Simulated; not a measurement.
Reactions of `N[SiH2]O[SiH](N)Cl`.

Program: an electronic-structure code. Geometries: PBE0-D4/def2-TZVP. ΔE: electronic, gas phase. CCSD(T)/CBS is the MP2 limit (def2-TZVPP, def2-QZVPP) plus CCSD(T) − MP2 in def2-TZVPP, frozen cores. This one scheme is used for every species, atoms too. Functionals use def2-TZVPP. B3LYP here is the variant with VWN-RPA as its local correlation; programs differ in this. No spin–orbit coupling; open shells (•) take unrestricted orbitals. Spin–orbit coupling would lower the free atoms: a little for Cl. Bonds to Se are less sure, by a few kJ/mol each and by 10 to 20 or more in all where they break to atoms, as the def2 sets lack core-valence functions. Scalar relativity is left out up to krypton. One conformer a species, not always the lowest.

| reaction | CCSD(T)/CBS(def2) (kJ/mol) |
| --- | --- |
| `N[SiH2]O[SiH](N)Cl` + H₂O → `N[SiH2]O[SiH](N)O` + HCl | -3 |
| `N[SiH2]O[SiH](N)Cl` → `N[Si@H](Cl)[Si@@H](N)O` | 137 |
| `N[SiH2]O[SiH](N)Cl` → Cl• + `N[SiH]O[SiH2]N`• | 507 |
| `N[SiH2]O[SiH](N)Cl` + H–F → `N[SiH2]O[SiH](N)F` + HCl | -48 |
| `N[SiH2]O[SiH](N)Cl` + `[SiH3][SeH]` → `N[SiH2][Se][SiH3]` + `N[SiH](O)Cl` | 48 |
| `N[SiH2]O[SiH](N)Cl` + CH₃NH₂ → `CN[SiH2]N` + `N[SiH](O)Cl` | 64 |
| `N[SiH2]O[SiH](N)Cl` + `N[SiH2]S` → `N[SiH2]S[SiH2]N` + `N[SiH](O)Cl` | ? |
| `N[SiH2]O[SiH](N)Cl` + `N[SiH](S)Cl` → `N[SiH2]S[SiH](N)Cl` + `N[SiH](O)Cl` | ? |
| `N[SiH2]O[SiH](N)Cl` + `O[SiH2][SiH3]` → `N[SiH2]O[SiH2][SiH3]` + `N[SiH](O)Cl` | ? |
| `N[SiH2]O[SiH](N)Cl` + H₂ → `N[SiH](Cl)O[SiH3]` + NH₃ | 49 |

Q: Fill in the missing values. (Estimate.)

A: The calculation gave: `N[SiH2]O[SiH](N)Cl` + `N[SiH2]S` → `N[SiH2]S[SiH2]N` + `N[SiH](O)Cl`: +45.7 kJ/mol; `N[SiH2]O[SiH](N)Cl` + `N[SiH](S)Cl` → `N[SiH2]S[SiH](N)Cl` + `N[SiH](O)Cl`: +49.3 kJ/mol; `N[SiH2]O[SiH](N)Cl` + `O[SiH2][SiH3]` → `N[SiH2]O[SiH2][SiH3]` + `N[SiH](O)Cl`: -4.7 kJ/mol.

Largest T1 diagnostic: 0.013, for `N[SiH]O[SiH2]N`•.

Wall times of runs on species here (2 to 12 atoms): CCSD(T)/def2-QZVPP single point (5 runs), 0.15 to 10 s each on 2 threads; PBE0-D4/def2-TZVP vibrational analysis (13 runs), 0.15 s to 2.2 min each on 2 to 4 threads, plus one NVIDIA H100 GPU for one of the runs. They ran on various AMD EPYC and Arm Neoverse processors (where recorded). Some hosts and some GPUs were shared, so the times are rough. The program was a development build.
